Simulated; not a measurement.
The numbers below are computed, except where a source is named.
The radium ion Ra3+, 85 electrons, occupied as [Hg] 6p4 6d1 (not the ground configuration).

Level of theory: Dirac Kohn-Sham, PBEsol, spin-unpolarised, spherical densities, finite nucleus; open shells are shared between the two j in proportion to 2j + 1; Fermi nuclear charge, rms radius 5.7211 fm (a radial shooting solver on a logarithmic mesh with Libxc functionals).

Energy parts (eV):
part                       energy
total                  -681096.24
kinetic                 814870.23
electron-nucleus      -1738932.96
Hartree                 254782.83
exchange-correlation    -11816.34

Orbitals (lengths in bohr, moments of r in powers of bohr; r(90%) holds 90 % of the orbital's charge):
1s1/2: occ. 2; eigenvalue (eV) -103894.2; <1/r> 113.4; <r^4> 2.480e-07; <r> 0.01457; r(90%) 0.0269
2s1/2: occ. 2; eigenvalue (eV) -19098.60; <1/r> 28.41; <r^4> 0.00003440; <r> 0.06048; r(90%) 0.0954
2p1/2: occ. 2; eigenvalue (eV) -18405.77; <1/r> 28.38; <r^4> 0.00001989; <r> 0.04922; r(90%) 0.0829
2p3/2: occ. 4; eigenvalue (eV) -15332.38; <1/r> 21.64; <r^4> 0.00003510; <r> 0.05890; r(90%) 0.0957
3s1/2: occ. 2; eigenvalue (eV) -4757.269; <1/r> 10.38; <r^4> 0.001229; <r> 0.1573; r(90%) 0.232
3p1/2: occ. 2; eigenvalue (eV) -4439.341; <1/r> 10.30; <r^4> 0.001049; <r> 0.1481; r(90%) 0.224
3p3/2: occ. 4; eigenvalue (eV) -3739.842; <1/r> 8.521; <r^4> 0.001589; <r> 0.1656; r(90%) 0.248
3d3/2: occ. 4; eigenvalue (eV) -3222.248; <1/r> 8.425; <r^4> 0.001019; <r> 0.1432; r(90%) 0.223
3d5/2: occ. 6; eigenvalue (eV) -3077.118; <1/r> 8.051; <r^4> 0.001150; <r> 0.1484; r(90%) 0.229
4s1/2: occ. 2; eigenvalue (eV) -1187.222; <1/r> 4.438; <r^4> 0.02566; <r> 0.3439; r(90%) 0.493
4p1/2: occ. 2; eigenvalue (eV) -1045.447; <1/r> 4.331; <r^4> 0.02644; <r> 0.3430; r(90%) 0.498
4p3/2: occ. 4; eigenvalue (eV) -867.2639; <1/r> 3.718; <r^4> 0.03887; <r> 0.3787; r(90%) 0.548
4d3/2: occ. 4; eigenvalue (eV) -637.5028; <1/r> 3.533; <r^4> 0.04220; <r> 0.3779; r(90%) 0.561
4d5/2: occ. 6; eigenvalue (eV) -604.3917; <1/r> 3.402; <r^4> 0.04709; <r> 0.3889; r(90%) 0.577
4f5/2: occ. 6; eigenvalue (eV) -303.5409; <1/r> 3.112; <r^4> 0.05614; <r> 0.3850; r(90%) 0.602
4f7/2: occ. 8; eigenvalue (eV) -295.3067; <1/r> 3.063; <r^4> 0.05932; <r> 0.3906; r(90%) 0.610
5s1/2: occ. 2; eigenvalue (eV) -268.4954; <1/r> 1.928; <r^4> 0.5076; <r> 0.7322; r(90%) 1.04
5p1/2: occ. 2; eigenvalue (eV) -215.6145; <1/r> 1.815; <r^4> 0.6308; <r> 0.7675; r(90%) 1.10
5p3/2: occ. 4; eigenvalue (eV) -176.3728; <1/r> 1.591; <r^4> 0.9432; <r> 0.8486; r(90%) 1.21
5d3/2: occ. 4; eigenvalue (eV) -99.3122; <1/r> 1.357; <r^4> 1.800; <r> 0.9753; r(90%) 1.43
5d5/2: occ. 6; eigenvalue (eV) -93.7089; <1/r> 1.309; <r^4> 2.037; <r> 1.006; r(90%) 1.47
6s1/2: occ. 2; eigenvalue (eV) -60.3281; <1/r> 0.8055; <r^4> 12.68; <r> 1.637; r(90%) 2.32
6p1/2: occ. 1.33333; eigenvalue (eV) -45.6094; <1/r> 0.7133; <r^4> 20.25; <r> 1.829; r(90%) 2.61
6p3/2: occ. 2.66667; eigenvalue (eV) -39.1270; <1/r> 0.6319; <r^4> 30.60; <r> 2.031; r(90%) 2.90
6d3/2: occ. 0.4; eigenvalue (eV) -21.6436; <1/r> 0.4645; <r^4> 104.8; <r> 2.726; r(90%) 3.96
6d5/2: occ. 0.6; eigenvalue (eV) -20.9948; <1/r> 0.4514; <r^4> 116.3; <r> 2.801; r(90%) 4.07

The highest occupied level is 6d5/2 at -20.995 eV. The electron density at the nucleus is 4.428e+06 e/bohr^3. The density falls to 0.001 e/bohr^3 at r = 4.02 bohr.

Timing: the run behind this took 0.21 s of wall time on one thread (processor not recorded).
